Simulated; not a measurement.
The californium ion Cf60+, 38 electrons, occupied as [Kr] 4d2. Method: scalar-relativistic Kohn-Sham, exchange-only LDA, spin-polarised, spherical densities, point nucleus; open shells are filled with parallel spins first (spin-orbit coupling, left out, can overturn this in heavy ions); computed with a radial shooting solver on a logarithmic mesh with Libxc functionals.

Unscreened Slater integrals over Kohn-Sham orbitals (cm^-1). They are taken over the spin-up orbitals.

| integral | value |
|---|---|
| F0(4d,4d) | 706960 |
| F2(4d,4d) | 358190 |
| F4(4d,4d) | 244510 |
| F0(4d,4p) | 702190 |
| F2(4d,4p) | 356790 |
| G1(4d,4p) | 440700 |
| G3(4d,4p) | 283440 |
| F0(4d,4s) | 721500 |
| G2(4d,4s) | 357680 |
| F0(4d,3d) | 900830 |
| F2(4d,3d) | 276860 |
| F4(4d,3d) | 141180 |
| G0(4d,3d) | 86870 |
| G2(4d,3d) | 113080 |
| G4(4d,3d) | 89823 |
| F0(4p,4p) | 699960 |
| F2(4p,4p) | 361640 |
| F0(4p,4s) | 718370 |
| G1(4p,4s) | 476850 |
| F0(4p,3d) | 884290 |
| F2(4p,3d) | 260870 |
| G1(4p,3d) | 84069 |
| G3(4p,3d) | 85820 |
| F0(4s,4s) | 739420 |
| F0(4s,3d) | 920460 |
| G2(4s,3d) | 92886 |
| F0(3d,3d) | 1586400 |
| F2(3d,3d) | 813700 |
| F4(3d,3d) | 524840 |

Derived for the open shells (J is the average intra-shell exchange parameter used in DFT+U). 4d: Racah B = F2/49 - 5 F4/441 = 4538 cm^-1, C = 35 F4/441 = 19410 cm^-1, C/B = 4.28, F4/F2 = 0.683, J = (F2 + F4)/14 = 43050 cm^-1.

The calculation behind this needed 0.22 s (wall time) on one thread (processor not recorded).
